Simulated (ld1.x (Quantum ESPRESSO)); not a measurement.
**Building the PAW potential for Ho (Z = 67) (PBEsol, fully relativistic).**

The input file (ld1.x (Quantum ESPRESSO) 7.5):

```
&input
   title='Ho', zed=67., rel=2, dft='PBESOL', iswitch=3,
   config='[Xe] 4f11 5d0 6s1.5 6p0', rel_dist='average',
   nld=7, rlderiv=3.05, eminld=-14.0, emaxld=5.0, deld=0.04
 /
 &inputp
   pseudotype=3, lpaw=.true., tm=.true., lloc=-1, rcloc=0.65,
   nlcc=.true., new_core_ps=.true.,
   which_augfun='PSQ', rmatch_augfun_nc=.true.,
   file_pseudopw='Ho.UPF', file_wfcaegen='ae.wfc', file_wfcncgen='nc.wfc', file_beta='beta', file_chi='chi', file_wfcusgen='us.wfc'
 /
8
5S  1  0   2.00   0.00  1.65  2.00  0.0
6S  2  0   1.50   0.00  1.65  2.00  0.0
5P  2  1   6.00   0.00  2.30  2.80  0.0
6P  3  1   0.00   0.00  2.30  2.80  0.0
4D  3  2  10.00   0.00  0.80  0.80  0.0
5D  4  2   0.00   0.00  0.80  0.80  0.0
4F  4  3  11.00   0.00  0.85  0.95  0.0
4F  4  3   0.00   3.60  0.85  0.95  0.0
 &test
   configts(1)='4d10 4f11 5s2 5p6 5d0 6s1.5 6p0'
 /
```

Command:

```bash
ld1.x < Ho.in > Ho.out
```

Output (shortened: banner, matrices, multipoles, cross overlaps and the repeated all-electron block are left out):

```
[... start of the log left out ...]
     Speed at rcutus      0.274 a.u.,  v/c =  0.001999,  (v/c)^2 =  0.00000400

     Wfc 4D LC norm =  0.99893829 SC norm =  0.00106171 missing  0.00000000
     Speed at rcutus      2.675 a.u.,  v/c =  0.019518,  (v/c)^2 =  0.00038096

     Wfc 4D LC norm =  0.99897004 SC norm =  0.00102996 missing  0.00000000
     Speed at rcutus      2.831 a.u.,  v/c =  0.020659,  (v/c)^2 =  0.00042680

     Wfc 5D LC norm =  0.99994404 SC norm =  0.00005584 missing  0.00000012
     Speed at rcutus      0.275 a.u.,  v/c =  0.002008,  (v/c)^2 =  0.00000403

     Wfc 5D LC norm =  0.99994862 SC norm =  0.00004716 missing  0.00000421
     Speed at rcutus      0.193 a.u.,  v/c =  0.001406,  (v/c)^2 =  0.00000198

     Wfc 4F LC norm =  0.99939596 SC norm =  0.00060404 missing  0.00000000
     Speed at rcutus      2.873 a.u.,  v/c =  0.020965,  (v/c)^2 =  0.00043955

     Wfc 4F LC norm =  0.99941248 SC norm =  0.00058736 missing  0.00000017
     Speed at rcutus      2.890 a.u.,  v/c =  0.021092,  (v/c)^2 =  0.00044487
      Wfc-us  5S rcutus= 2.004  Estimated cut-off energy=    13.60 Ry
      Wfc-us  6S rcutus= 2.004  Estimated cut-off energy=    27.24 Ry
      Wfc-us  5P rcutus= 2.774  Estimated cut-off energy=    11.44 Ry
      Wfc-us  5P rcutus= 2.774  Estimated cut-off energy=    11.28 Ry
      Wfc-us  6P rcutus= 2.774  Estimated cut-off energy=    21.52 Ry
      Wfc-us  6P rcutus= 2.774  Estimated cut-off energy=    21.20 Ry
      Wfc-us  4F rcutus= 0.947  Estimated cut-off energy=   175.01 Ry
      Wfc-us  4F rcutus= 0.947  Estimated cut-off energy=   174.85 Ry
      Wfc-us  4F rcutus= 0.947  Estimated cut-off energy=   235.50 Ry
      Wfc-us  4F rcutus= 0.947  Estimated cut-off energy=   230.81 Ry

 %%%%%%%%%%%%%%%%%%%%%%%%%%%%%%%%%%%%%%%%%%%%%%%%%%%%%%%%%%%%%%%%%%%%%%%%%%%%%%
     Error in routine invmat (7):
     error in DGETRF
 %%%%%%%%%%%%%%%%%%%%%%%%%%%%%%%%%%%%%%%%%%%%%%%%%%%%%%%%%%%%%%%%%%%%%%%%%%%%%%

     stopping ...
```

The run stopped because a PAW channel has rcut = rcutus, so it is not pseudised and its block of the matrix B = ⟨φ|χ⟩ is zero.

The run took about 0.68 s on one core of a shared server CPU.
